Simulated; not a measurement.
Species: C$_{2}$H$_{9}$NSi$_{2}$, charge 0, multiplicity 1. 
Structure (B3LYP-D3(BJ)/def2-TZVP minimum search):
```
N
C 1 1.4036
C 2 1.3338 1 126.76
H 3 1.0796 2 119.74 1 179.50
H 3 1.0826 4 116.94 2 179.98
H 2 1.0852 3 119.00 4 -0.21
Si 1 1.7477 2 120.23 6 -2.76
Si 1 1.7485 2 119.84 6 178.77
H 7 1.4794 1 107.21 2 6.74
H 8 1.4798 1 105.37 2 179.53
H 8 1.4801 10 110.19 1 -120.02
H 8 1.4803 10 109.86 11 -119.87
H 7 1.4803 9 110.13 6 -125.09
H 7 1.4820 9 109.57 6 116.35
```
Charge 0, spin multiplicity 1.

Dipole moments at this geometry, in debye (magnitudes).

| level | program | dipole (D) |
|---|---|---|
| PBE/def2-TZVPD | unnamed code | 0.43 |
| BLYP/def2-TZVPD | unnamed code | 0.44 |
| revPBE/def2-TZVPD | unnamed code | 0.41 |
| r2SCAN/def2-TZVPD | unnamed code | 0.43 |
| B3LYP/def2-TZVPD | unnamed code | 0.43 |
| PBE0/def2-TZVPD | unnamed code | 0.42 |
| BHLYP/def2-TZVPD | unnamed code | 0.43 |
| r2SCAN0/def2-TZVPD | unnamed code | 0.42 |
| CAM-B3LYP/def2-TZVPD | unnamed code | 0.43 |
| LC-wPBE/def2-TZVPD | unnamed code | 0.38 |
| wB97M-V/def2-TZVPD | unnamed code | 0.38 |
| wB97X-V/def2-TZVPD | unnamed code | 0.40 |
| CCSD(T)/aug-cc-pV(D+d)Z | unnamed code | 0.33 |
